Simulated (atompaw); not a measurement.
**Mn (Z = 25): PAW (atompaw) pseudisation with PBEsol, scalar-relativistic reference atom.**

Mn (Z = 25), PAW, made with atompaw 4.2.0.5 (PBEsol, scalar-relativistic). Core [Ar], reference 3d5 4s1 4p0 (charge +1). Waves: 4s (bound): rc 1.90 bohr; 4s channel at 0.95 Ry: rc 3.00 bohr; 4p (bound, empty): rc 3.00 bohr; 4p channel at -0.05 Ry: rc 3.00 bohr; 3d (bound): rc 1.00 bohr; 3d channel at 3.55 Ry: rc 1.00 bohr. Local part: bessel scheme, radius 3.00 bohr. Core correction: smooth core density matched at 1.70 bohr. Augmentation charge: sinc compensation charge, radius 2.60 bohr; PAW radius 3.00 bohr; waves and projectors: custom polynom vanderbiltortho.

All-electron outer shells of the reference configuration (PBEsol, scalar-relativistic, ld1.x):

```tsv
shell	level (eV)	outermost node (bohr)	outermost maximum (bohr)
3p	-62.72	0.31	0.75
3d	-14.93	–	0.76
4s	-11.88	1.05	2.38
4p	-7.16	1.15	2.95
```

(1) Does this generation succeed?

Answers

(1) No. atompaw 4.2.0.5 stopped with "atompaw: The overlap operator has at least one negative eigenvalue!": the overlap operator built from these waves and projectors is not positive definite.

The atompaw run behind this lasted 3.7 s of wall time on one thread (processor not recorded).
